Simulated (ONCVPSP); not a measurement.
## Scattering properties, ONCV potential for zirconium (Zr)

ONCVPSP 4.0.1 input, shortened (lines: element, Z, core and valence counts, functional; n l f; lmax; l rc ep ncon nbas qcut; lloc lpopt rc5 dvloc0; l nproj debl; icmod fcfact rcfact), PBE, scalar-relativistic:

```
  Zr 40.00    8    2        4      upf
    1    0    2.00
    2    0    2.00
    2    1    6.00
    3    0    2.00
    3    1    6.00
    3    2   10.00
    4    0    2.00
    4    1    6.00
    4    2    2.50
    5    0    1.50
    2
    0    2.90    0.00    5    8    1.90
    1    3.10    0.03    5    9    2.50
    2    1.95    0.00    3    6    4.60
    2    5    1.95    0.00
    0    2    3.20
    1    1    2.80
    2    0    3.50
    3    5.50    1.45
```

In the p channel the program set the typed energies aside and used 0.050 Ha.

The phase is arctan(r·R′/R) of the radial function R(r), unwrapped; energies in Ha, scanned from -2 to 5 Ha. A pole is an energy at which the radial function vanishes at the test radius. The pseudo phase is shifted by a multiple of π to meet the all-electron one at the reference energy, and phase errors are pseudo minus all-electron; the curves can meet again beyond the range given. Levels narrower than the energy grid can be missing from the lists of poles.

```json
{"channel": "s", "radius (bohr)": "2.95", "reference energy (Ha)": "-0.15", "poles, all-electron": "-1.95, 0.96, 4.66", "poles, pseudo": "0.57, 1.04, 4.35", "unbroken range about the reference energy with phases within 0.05 rad": "-1.8 to 0.5", "phase error 1 Ha above the reference energy (rad)": "-3.103"}
{"channel": "p", "radius (bohr)": "3.15", "reference energy (Ha)": "0.05", "poles, all-electron": "-1.13, 1.16, 4.39", "poles, pseudo": "-0.13, 1.17, 3.70", "unbroken range about the reference energy with phases within 0.05 rad": "0.0 to 1.7", "phase error 1 Ha above the reference energy (rad)": "+0.005"}
{"channel": "d", "radius (bohr)": "1.97", "reference energy (Ha)": "-0.11", "poles, all-electron": "1.00", "poles, pseudo": "1.08", "unbroken range about the reference energy with phases within 0.05 rad": "below 1.8", "phase error 1 Ha above the reference energy (rad)": "+0.015"}
```

Note: ghosts flagged at negative energy: p at -3.8 eV; GHOST(+) flagged for s at 18.5 eV. A true bound ghost makes a file unfit for plane-wave use.

Phases in the s channel:

```json
{"E (Ha)": "-1.98", "all-electron": "0.183", "pseudo": "-1.805"}
{"E (Ha)": "-1.80", "all-electron": "-1.782", "pseudo": "-1.823"}
{"E (Ha)": "-1.62", "all-electron": "-1.822", "pseudo": "-1.845"}
{"E (Ha)": "-1.44", "all-electron": "-1.855", "pseudo": "-1.872"}
{"E (Ha)": "-1.26", "all-electron": "-1.893", "pseudo": "-1.909"}
{"E (Ha)": "-1.08", "all-electron": "-1.945", "pseudo": "-1.960"}
{"E (Ha)": "-0.90", "all-electron": "-2.020", "pseudo": "-2.034"}
{"E (Ha)": "-0.72", "all-electron": "-2.142", "pseudo": "-2.157"}
{"E (Ha)": "-0.54", "all-electron": "-2.369", "pseudo": "-2.384"}
{"E (Ha)": "-0.36", "all-electron": "-2.851", "pseudo": "-2.861"}
{"E (Ha)": "-0.18", "all-electron": "-3.613", "pseudo": "-3.613"}
{"E (Ha)": "0.00", "all-electron": "-4.133", "pseudo": "-4.136"}
{"E (Ha)": "0.18", "all-electron": "-4.379", "pseudo": "-4.391"}
{"E (Ha)": "0.36", "all-electron": "-4.511", "pseudo": "-4.535"}
{"E (Ha)": "0.54", "all-electron": "-4.594", "pseudo": "-4.666"}
{"E (Ha)": "0.72", "all-electron": "-4.653", "pseudo": "-7.691"}
{"E (Ha)": "0.90", "all-electron": "-4.699", "pseudo": "-7.810"}
{"E (Ha)": "1.08", "all-electron": "-4.740", "pseudo": "-7.864"}
{"E (Ha)": "1.26", "all-electron": "-4.779", "pseudo": "-7.908"}
{"E (Ha)": "1.44", "all-electron": "-4.820", "pseudo": "-7.953"}
{"E (Ha)": "1.62", "all-electron": "-4.869", "pseudo": "-8.005"}
{"E (Ha)": "1.80", "all-electron": "-4.934", "pseudo": "-8.072"}
{"E (Ha)": "1.98", "all-electron": "-5.035", "pseudo": "-8.176"}
{"E (Ha)": "2.16", "all-electron": "-5.227", "pseudo": "-8.375"}
{"E (Ha)": "2.34", "all-electron": "-5.706", "pseudo": "-8.872"}
{"E (Ha)": "2.52", "all-electron": "-6.694", "pseudo": "-9.860"}
{"E (Ha)": "2.70", "all-electron": "-7.279", "pseudo": "-10.426"}
{"E (Ha)": "2.88", "all-electron": "-7.502", "pseudo": "-10.644"}
{"E (Ha)": "3.06", "all-electron": "-7.610", "pseudo": "-10.752"}
{"E (Ha)": "3.24", "all-electron": "-7.674", "pseudo": "-10.816"}
{"E (Ha)": "3.42", "all-electron": "-7.718", "pseudo": "-10.861"}
{"E (Ha)": "3.60", "all-electron": "-7.750", "pseudo": "-10.894"}
{"E (Ha)": "3.78", "all-electron": "-7.774", "pseudo": "-10.922"}
{"E (Ha)": "3.96", "all-electron": "-7.795", "pseudo": "-10.945"}
{"E (Ha)": "4.14", "all-electron": "-7.812", "pseudo": "-10.968"}
{"E (Ha)": "4.32", "all-electron": "-7.828", "pseudo": "-10.991"}
{"E (Ha)": "4.50", "all-electron": "-7.842", "pseudo": "-11.019"}
{"E (Ha)": "4.68", "all-electron": "-7.856", "pseudo": "-11.059"}
{"E (Ha)": "4.86", "all-electron": "-7.869", "pseudo": "-11.140"}
```

The ONCVPSP run behind this took 3.6 s of wall time on one thread (processor not recorded).
